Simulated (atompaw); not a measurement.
Plane-wave convergence, PAW (atompaw) potential for arsenic

```
Element                 : arsenic
Generator               : atompaw 4.2.0.5
Type                    : PAW
Functional              : PBE
Relativity              : scalar-relativistic
Frozen core             : [Ar] 3d10
Valence charge          : 5
Reference configuration : 4s2 4p2.75 (charge +0.25)
Partial waves           : 4s (bound): rc 2.20 bohr; 4s channel at 2.65 Ry: rc 2.20 bohr; 4p (bound): rc 2.20 bohr; 4p channel at 0.6 Ry: rc 2.20 bohr
Local potential         : bessel scheme, radius 1.95 bohr
Core correction         : smooth core density matched at 2.10 bohr
Augmentation charge     : sinc compensation charge, radius 2.05 bohr; PAW radius 2.20 bohr; waves and projectors: custom polynom vanderbiltortho
```

The pseudo-atom Hamiltonian at the reference potential is diagonalised in spherical Bessel functions j_l(qr) that vanish at 20 bohr, with q² up to the cutoff. All-electron valence levels (Ry): 4s -1.2176, 4p -0.5215.

Problem. How do the lowest levels (Ry) of each channel move with the cutoff, and are there ghosts?

Solution.

| cutoff (Ry) | s #1 | p #1 | p #2 | d #1 | f #1 | f #2 | Σ f·Δε (mRy) |
| --- | --- | --- | --- | --- | --- | --- | --- |
| 8 | -1.2169 | -0.5203 | -0.0263 | 0.0070 | 0.0749 | 0.1923 | 4.8 |
| 10 | -1.2173 | -0.5213 | -0.0264 | 0.0069 | 0.0749 | 0.1923 | 1.1 |
| 12 | -1.2175 | -0.5214 | -0.0264 | 0.0069 | 0.0749 | 0.1923 | 0.3 |
| 15 | -1.2175 | -0.5215 | -0.0264 | 0.0069 | 0.0749 | 0.1923 | 0.2 |
| 18 | -1.2175 | -0.5215 | -0.0264 | 0.0069 | 0.0749 | 0.1923 | 0.1 |
| 400 | -1.2176 | -0.5215 | -0.0264 | 0.0069 | 0.0749 | 0.1923 | 0.0 |

Result: no extra level below or beside the all-electron valence levels (s, p, d, f tested); 10 mRy is reached at 8 Ry and 1 mRy at 12 Ry.

Timing: the atompaw run behind this took 2 s of wall time on one thread (processor not recorded).
